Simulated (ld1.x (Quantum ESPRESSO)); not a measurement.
# LDA (PZ) TM dataset for Ba (Z = 56), scalar-relativistic all-electron reference.

| Quantity | Value |
| --- | --- |
| Element | barium (Ba) |
| Generator | ld1.x (Quantum ESPRESSO) 7.5 |
| Type | norm-conserving Troullier–Martins (Kleinman–Bylander form) |
| Functional | LDA (PZ) |
| Relativity | scalar-relativistic |
| Frozen core | [Kr] 4d10 |
| Valence charge | 10 |
| Reference configuration | 5s2 5p6 5d0.5 6s1.5 6p0 |
| Partial waves | 5p (bound): rc 2.60 bohr; 5d (bound): rc 0.85 bohr; 4f channel at 0.05 Ry: rc 2.50 bohr; 5s (bound): rc 2.95 bohr |
| Local potential | the s channel |
| Core correction | none |

Occupied shells without a wave of their own: 6s. They enter only through the test configuration that unscreens the potential.

Does this generation succeed?

No. ld1.x (Quantum ESPRESSO) 7.5 stopped with "run_pseudo: Errors in PS-KS equation": the pseudo-atom solver did not find the valence states with the expected number of nodes, which is the usual sign of a ghost state. The 5d radius of 0.85 bohr lies inside the outermost node of the all-electron wave at 1.00 bohr. Before that it printed "Warning: n=3, l=2 expected 0 nodes, found 1".

Timing: the run behind this lasted 0.84 s of wall time on one thread (processor not recorded).
